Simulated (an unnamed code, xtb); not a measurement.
One start, two levels: CH6Cl2Si2 (intended: SMILES [SiH3][SiH2]C(Cl)Cl), H9 moved onto C3.

```xyz
11

Si     0.2263    -1.3372     1.2136
Si    -0.2744    -0.5957    -0.8361
C     -0.5358     1.2559    -0.8262
Cl    -1.8790     1.6704     0.2638
Cl     0.9476     2.0722    -0.2814
H      1.4577    -0.6831     1.6799
H      0.4254    -2.7935     1.1723
H     -0.8773    -1.0151     2.1302
H      0.4636     0.7576    -0.9108
H      0.8280    -0.9249    -1.7514
H     -0.7820     1.5936    -1.8537
```
Charge 0, spin multiplicity 1.

With GFN2-xTB as run in xtb the first stationary point (very flat minimum (lowest mode 9 cm⁻¹; its symmetry is not resolved)) lies 91.6 kcal/mol below the start; it ends as a complex of H4Si2 + CH2Cl2 (closest contact H9···H10 2.5 Å), SMILES ClCCl.[SiH][SiH3]; point group C1.

### Question
What does PBE0/def2-TZVP, restricted (unnamed code) give from the same start?

### Answer
A different structure: the first stationary point (minimum) lies 84.0 kcal/mol below the start; it rearranges (lost Si2–C3, Si2–H9; formed Si2–Cl4, C3–H9); point group C1.
Bond lengths (Å): Si1–Si2 2.383, Si1–H6 1.498, Si1–H7 1.493, Si1–H8 1.491, Si2–Cl4 2.396, Si2–H10 1.523, C3–Cl4 1.805, C3–Cl5 1.745, C3–H9 1.086, C3–H11 1.086; angles (°): Si2–Si1–H6 118.2, Si2–Si1–H7 106.5, Si2–Si1–H8 111.9, H6–Si1–H7 106.3, H6–Si1–H8 106.0, H7–Si1–H8 107.3, Si1–Si2–Cl4 94.5, Si1–Si2–H10 94.1, Cl4–Si2–H10 87.2, Cl4–C3–Cl5 111.5, Cl4–C3–H9 106.0, Cl4–C3–H11 105.8, Cl5–C3–H9 110.6, Cl5–C3–H11 110.3 (the first ones only). GFN2-xTB: Distances between the pieces and their soft modes are only loosely converged.
PBE0: Another start of this set ends 39.5 kcal/mol lower at this level (the intended structure, SMILES [SiH3][SiH2]C(Cl)Cl; Cs). Bonds are judged by distance (1.2 times the sum of covalent radii, 1.32 for bridging hydrogen, 1.5 where pieces are held stiffly; atoms across a flat four-ring of two O, N, S or halogen bridges, and doubly bridged s-block atoms, are not joined).
